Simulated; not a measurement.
Rf I, 104 electrons, occupied as [Rn] 5f14 6d2 7s2 (the NIST ground configuration). Method: Dirac Kohn-Sham, PBE, spin-unpolarised, spherical densities, point nucleus; open shells are shared between the two j in proportion to 2j + 1; computed with a radial shooting solver on a logarithmic mesh with Libxc functionals.

X-ray form factor f0, the Fourier transform of the density (f0(0) = 104):

sin(theta)/lambda (1/angstrom)  f0 (electrons)
0.05                                   102.457
0.1                                     98.697
0.15                                    94.064
0.2                                     89.226
0.25                                    84.392
0.3                                     79.663
0.4                                     70.881
0.5                                     63.370
0.6                                     57.157
0.8                                     47.754
1                                       41.012
1.25                                    34.723
1.5                                     29.719
2                                       21.920

Time and hardware: the calculation behind this took 0.28 s on one thread (processor not recorded).
